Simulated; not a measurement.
Species: the carbon ion C2+. Configuration: [He] 2s2 (the NIST ground configuration).

All-electron calculation, non-relativistic Kohn-Sham, LDA (Slater exchange, Perdew-Wang correlation), spin-polarised, spherical densities, point nucleus. Program: a radial shooting solver on a logarithmic mesh with Libxc functionals.

Energy parts (Ry):
part                      energy
total                  -72.25790
kinetic                 71.90047
electron-nucleus      -160.09669
Hartree                 23.94774
exchange-correlation    -8.00942

Orbitals (lengths in bohr, moments of r in powers of bohr; <r^-3> diverges for s and p1/2; r(90%) holds 90 % of the orbital's charge):
orbital,occ.,eigenvalue (Ry),r(90%),<r^2>,<r^-3>,<1/r>
1s,2,-22.47931,0.488,0.1003,-,5.611
2s,2,-2.95110,2.12,2.204,-,1.060
2p,0,-2.34084,2.16,2.127,2.904,0.9796
3s,0,-0.86015,5.44,15.71,-,0.3858
3d,0,-0.59794,5.73,15.94,0.06804,0.3247

The highest occupied level is 2s at -40.152 eV. Summed over all electrons, <r^2> = 4.608 bohr^2, which gives a Langevin (diamagnetic) susceptibility term of -3.65 x 10^-6 cm^3/mol. Virial ratio -V/T = 2.00497. The density falls to 0.001 e/bohr^3 at r = 2.80 bohr. The electron density at the nucleus is 128.4 e/bohr^3.

Timing: the run behind this needed 1.3 s of wall time on one thread (processor not recorded).
